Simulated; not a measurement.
Values are calculated unless marked as measured or tabulated.
The carbon ion C3+, 3 electrons, occupied as 1s1.75 2s1 2p0.25 (fractional occupations, a model configuration). Code: a radial shooting solver on a logarithmic mesh with Libxc functionals. Model: scalar-relativistic Kohn-Sham, PBEsol, spin-polarised, spherical densities, finite nucleus; open shells are filled with parallel spins first; Fermi nuclear charge, rms radius 2.4702 fm.

Normalised radial functions P(r) = r R(r), r in bohr:

r	1s up	2s up
0.009213	0.2453	0.0702
0.01125	0.2959	0.0847
0.01374	0.3560	0.1019
0.01665	0.4238	0.1213
0.02034	0.5063	0.1448
0.02484	0.6018	0.1719
0.0301	0.7064	0.2016
0.03677	0.8289	0.2361
0.04491	0.9642	0.2740
0.05441	1.1037	0.3124
0.06646	1.2545	0.3528
0.08118	1.4039	0.3910
0.09836	1.5366	0.4217
0.1201	1.6508	0.4420
0.1467	1.7254	0.4435
0.1778	1.7451	0.4196
0.2172	1.6981	0.3601
0.2652	1.5749	0.2577
0.3214	1.3875	0.1156
0.3925	1.1358	-0.0761
0.4794	0.8551	-0.3007
0.5809	0.5923	-0.5267
0.7096	0.3597	-0.7422
0.8667	0.1893	-0.8974
1.05	0.0866	-0.9524
1.283	0.0310	-0.8923
1.567	0.0085	-0.7264
1.898	0.0018	-0.5147
2.318	0.0003	-0.3025
2.832	0.0000	-0.1446
3.431	0.0000	-0.0562
4.191	0.0000	-0.0156

1s up: eigenvalue -345.73 eV, 0 radial nodes, <r> = 0.266 bohr, 90 % of the charge inside 0.476 bohr. 2s up: eigenvalue -59.684 eV, 1 radial node at r = 0.364 bohr, <r> = 1.24 bohr, 90 % of the charge inside 1.90 bohr.

Time and hardware: the calculation behind this took 0.06 s of wall time on one thread of Arm Neoverse V2. The host was shared with other jobs.
